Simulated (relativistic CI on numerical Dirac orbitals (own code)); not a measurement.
## Rn⁷¹⁺: q coefficients and field-shift factors

These numbers are calculated, not measured: Dirac-Coulomb-Breit CI, separate exchange-only KLI orbitals for each configuration, derivatives by finite differences, unscaled Slater integrals, QED left out (own radial code, finite nucleus).

CI space (outside the closed core [Ne]): 3s²3p³, 3s²3p²3d, 3s3p⁴, 3s²3p3d², 3p⁵, 3s3p³3d, 3p³3d², 3s3p²3d². Levels of other configurations are missing.

With x = (α/α₀)² − 1 an excitation energy changes as ω = ω₀ + qx; K = 2q/ω₀ is the relative enhancement. Terms are leading LS components, so labels can repeat. The field-shift factor is F = δν/δ⟨r²⟩ for the transition from the lowest level.

Lowest level 3s²3p³ ²P°3/2.

| Level | ω₀ (cm⁻¹) | q (cm⁻¹) | K | F (GHz/fm²) |
| --- | --- | --- | --- | --- |
| 3s²3p²3d ²D3/2 | 2278382 | 171700 | 0.151 | 74.4 |
| 3s²3p²3d ²D5/2 | 3729894 | 1.554e+06 | 0.833 | 112 |
| 3s²3p³ ⁴S°3/2 | 5820114 | 7.918e+06 | 2.72 | -2440 |
| 3s²3p³ ²D°5/2 | 5932160 | 7.906e+06 | 2.67 | -2450 |
| 3s²3p³ ²P°1/2 | 6085687 | 7.925e+06 | 2.6 | -2440 |
| 3s3p⁴ ⁴P5/2 | 7691382 | 8.508e+06 | 2.21 | -24200 |
| 3s3p⁴ ²P3/2 | 7941456 | 8.308e+06 | 2.09 | -14000 |
| 3s3p⁴ ²S1/2 | 7992248 | 8.456e+06 | 2.12 | -20500 |
| 3s²3p²3d ⁴F5/2 | 8058681 | 8.065e+06 | 2 | -2560 |
| 3s²3p²3d ⁴D1/2 | 8095433 | 8.1e+06 | 2 | -3320 |
| 3s²3p²3d ⁴D3/2 | 8114642 | 8.153e+06 | 2.01 | -6340 |
| 3s²3p²3d ²G7/2 | 8178117 | 8.053e+06 | 1.97 | -2330 |
| 3s²3p²3d ²D5/2 | 8489612 | 8.151e+06 | 1.92 | -3340 |

At this charge energies of transitions that change n are usually good to better than 1 %, and those within a shell (Δn = 0) to a few per cent.
